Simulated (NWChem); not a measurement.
```
         SMILES   formula       geometry optimised at
-  ------------  --------  --------------------------
A   [F][Ba][SH]     BaHSF               PBE0/def2-SVP
B  CO[Te][SiH3]  CH6OSiTe               PBE0/def2-SVP
C  C1=NB(F)C=C1   C3H3BFN  B3LYP/6-31G* (spherical d)
D      C=C(I)Br   C2H2BrI               PBE0/def2-SVP
```

Rank by dipole moment, lowest first, as NWChem gives it at B3LYP/def2-SVP; def2 core potentials past Kr. Flexible species stand in one conformer each, which need not be the lowest.

D (1.02 D), B (1.37 D), C (2.98 D), A (8.20 D)
